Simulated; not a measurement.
## Which method gave which barrier?

Saddle point of CH5AlO2, closed shell (CH₅AlO₂ ([CH3][Al]([OH])[OH]) → AlHO₂ ([O][Al][OH]) + CH₄; bonds formed: C2–H4; bonds broken: Al1–C2, O3–H4), PBE0-D4/def2-TZVP structure:

Al1  (-0.862, 0.234, -0.481)
C2  (1.067, -0.392, 0.252)
O3  (-0.520, -0.350, -1.958)
H4  (0.583, -0.532, -0.935)
O5  (-1.699, 0.969, 0.776)
H6  (1.991, -0.872, -0.076)
H7  (0.673, -0.998, 1.074)
H8  (1.345, 0.601, 0.619)
H9  (-2.578, 1.339, 0.729)
(Å)

Computed with an electronic-structure code (basis: def2-TZVPP, with def2-QZVPP for the basis limit); correlated methods freeze the cores. B3LYP uses VWN-RPA correlation. Extrapolation: Hartree–Fock as exp(−7.88 √X), correlation as X^−2.97. Four methods, as single points on the PBE0-D4 structures, gave these electronic barriers from the start structure: 2.719, 2.960, 3.295, 3.799 eV.

Problem. The methods were, in alphabetical order, B3LYP-D4, BHLYP-D4, BLYP-D4, HF. Which gave which? (A judgement: the text doesn't fix the answer.)

Solution. By the calculation: BLYP-D4 2.719; B3LYP-D4 2.960; BHLYP-D4 3.295; HF 3.799 eV. For comparison, CCSD(T) at an estimated basis limit (MP2 extrapolated from triple and quadruple zeta, plus CCSD(T) − MP2 in triple zeta) gives 3.034 eV.

T1 diagnostic: at most 0.022. The start structure is not quite a true minimum (one mode of 32i cm⁻¹).

Labels in which every atom is bracketed show which atoms are joined, not bond orders.

For scale, one of the runs: CCSD(T)/def2-TZVPP, 205 basis functions, launched by `dft run in.yaml --threads 4 --pin off --events-out ev --progress --plain --max-ram 9574MiB`. Hardware: 4 CPU threads of an Arm Neoverse V2, shared host. Wall time 42 s; peak host memory 2.7 GiB.
